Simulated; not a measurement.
Problem. Isoelectronic series with 20 electrons, each ion in its NIST ground configuration. Calculated with a radial shooting solver on a logarithmic mesh with Libxc functionals: scalar-relativistic Kohn-Sham, BLYP, spin-polarised, spherical densities, finite nucleus; open shells are filled with parallel spins first (spin-orbit coupling, left out, can overturn this in heavy ions); Fermi nuclear charge, rms radius of each element as measured or else 0.836 A^(1/3) + 0.57 fm. Total energies (hartree) and mean radii <r> (bohr):

| ion | configuration | E (hartree) | 3d up | 3p down |
|---|---|---|---|---|
| Ac69+ | [Ar] 3d2 | -20308.3101 | 0.1326 | 0.1487 |
| Th70+ | [Ar] 3d2 | -20843.0030 | 0.1309 | 0.1467 |
| Pa71+ | [Ar] 3d2 | -21387.8804 | 0.1291 | 0.1446 |
| U72+ | [Ar] 3d2 | -21941.4082 | 0.1274 | 0.1427 |
| Np73+ | [Ar] 3d2 | -22505.9254 | 0.1258 | 0.1407 |
| Pu74+ | [Ar] 3d2 | -23079.1655 | 0.1242 | 0.1388 |
| Am75+ | [Ar] 3d2 | -23663.2770 | 0.1226 | 0.1370 |
| Bk77+ | [Ar] 3d2 | -24863.6768 | 0.1196 | 0.1334 |
| Cf78+ | [Ar] 3d2 | -25479.5746 | 0.1181 | 0.1317 |
| Es79+ | [Ar] 3d2 | -26106.7024 | 0.1167 | 0.1300 |
| Fm80+ | [Ar] 3d2 | -26744.9030 | 0.1153 | 0.1283 |
| Md81+ | [Ar] 3d2 | -27394.9233 | 0.1139 | 0.1267 |
| No82+ | [Ar] 3d2 | -28056.8014 | 0.1126 | 0.1251 |
| Lr83+ | [Ar] 3d2 | -28730.3188 | 0.1113 | 0.1236 |
| Rf84+ | [Ar] 3d2 | -29416.7299 | 0.1100 | 0.1220 |
| Db85+ | [Ar] 3d2 | -30115.8904 | 0.1087 | 0.1205 |
| Sg86+ | [Ar] 3d2 | -30828.1299 | 0.1075 | 0.1191 |
| Bh87+ | [Ar] 3d2 | -31553.7948 | 0.1063 | 0.1176 |
| Hs88+ | [Ar] 3d2 | -32293.5162 | 0.1051 | 0.1162 |
| Mt89+ | [Ar] 3d2 | -33046.1599 | 0.1040 | 0.1148 |

Estimate the row of Cm76+ ([Ar] 3d2).

Solution. E (hartree) -24258.4206; 3d up 0.1211; 3p down 0.1352.

Run times: 21 timed runs behind this took 0.1 to 0.11 s of wall time each (median 0.1 s), on one thread (processor not recorded).
